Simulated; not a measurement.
Spin states of IrO, started linear. Each multiplicity (2, 4, 6) was relaxed separately from this start (or a copy with other small noise):

```xyz
2

Ir    -0.0439    -0.0199    -0.9455
O      0.0439     0.0199     0.9455
```

Charge 0. Energies are electronic, without zero-point terms. Only these multiplicities were tried. The multiplicity alone is fixed; the spatial state is the one that the search reached.

Results with r2SCAN/def2-TZVP with def2 ECPs (unrestricted):

```json
[
 {"state": "doublet", "ΔE (kcal/mol)": "8.5", "<S²>": "1.44", "point group": "C∞v", "bonding": "same bonds", "Hessian": "minimum"},
 {"state": "quartet", "ΔE (kcal/mol)": "0.0", "<S²>": "3.77", "point group": "C∞v", "bonding": "same bonds", "Hessian": "minimum"},
 {"state": "sextet", "ΔE (kcal/mol)": "33.2", "<S²>": "8.76", "point group": "C∞v", "bonding": "same bonds", "Hessian": "minimum"}
]
```

- doublet: Bond lengths (Å): Ir1–O2 1.674.
- quartet: Bond lengths (Å): Ir1–O2 1.717.
- sextet: Bond lengths (Å): Ir1–O2 1.820.

Spin–orbit coupling is left out, which matters for heavy atoms.
doublet: <S²> is 1.44 against 0.75 for a pure state, so the energy is that of a mixture of spin states.
